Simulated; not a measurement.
Reactions of H₃InO₂S, SMILES `[OH][In]([OH])[SH]`.

Gas-phase electronic energies from the program, PBE0-D4/def2-TZVP geometries. CBS: MP2 limit from def2 TZ/QZ plus the TZ coupled-cluster correction, frozen cores. This one scheme is used for every species. Functionals use def2-TZVPP. Elements past krypton have def2 core potentials. For Br, In outer-core shells are correlated without core-valence functions, which leaves a few kJ/mol of doubt a bond. Scalar relativity is left out up to krypton. Each species was taken in one conformer, which may not be the lowest.

```
                                                          reaction  ωB97X-V (eV)  PBE-D4 (eV)
           `[OH][In]([OH])[SH]` + H₂O → `[OH][In]([OH])[OH]` + H₂S          0.66         0.71
            `[OH][In]([OH])[SH]` + H–F → `[OH][In]([OH])[F]` + H₂S          0.33         0.40
           `[OH][In]([OH])[SH]` + HBr → `[OH][In]([SH])[Br]` + H₂O         -1.12        -1.10
         `[OH][In]([OH])[SH]` + CH₃OH → `C[O][In]([OH])[OH]` + H₂S          0.75         0.78
           `[OH][In]([OH])[SH]` + HBr → `[OH][In]([OH])[Br]` + H₂S         -0.45        -0.38
         `[OH][In]([OH])[SH]` + CH₃OH → `C[O][In]([OH])[SH]` + H₂O          0.08         0.07
`[OH][In]([OH])[SH]` + `O[SiH3]` → `[OH][In]([OH])[O][SiH3]` + H₂S          0.52         0.61
                 `[OH][In]([OH])[SH]` + H₂ → `[OH][InH][SH]` + H₂O          0.00         0.02
          `[OH][In]([OH])[SH]` + NH₃ → `[NH2][In]([OH])[SH]` + H₂O          0.23         0.23
            `[OH][In]([OH])[SH]` + H–F → `[OH][In]([F])[SH]` + H₂O         -0.39        -0.36
```

Problem. Give the CCSD(T)/CBS values in the same order. (Estimate.)

Solution. The program gave: 0.70, 0.45, -1.16, 0.75, -0.44, 0.03, 0.50, 0.04, 0.18, -0.31 eV.

Largest T1 diagnostic: 0.017, for `[OH][In]([OH])[F]`.

Wall times of runs on species here (2 to 10 atoms): PBE-D4/def2-TZVPP single point (19 runs), 0.1 to 4 s each on 2 to 4 threads; wB97X-V/def2-TZVPP single point (19 runs), 0.15 to 12 s each on 2 to 4 threads; CCSD(T)/def2-TZVPP single point (19 runs), 0.1 s to 4.8 min each on 2 to 4 threads, plus one NVIDIA H100 GPU for 7 of the runs; PBE0-D4/def2-TZVP vibrational analysis (13 runs), 0.15 s to 4.6 min each on 2 to 4 threads. They ran on various AMD EPYC and Arm Neoverse processors (where recorded). Some hosts and some GPUs were shared, and the program was a development build.
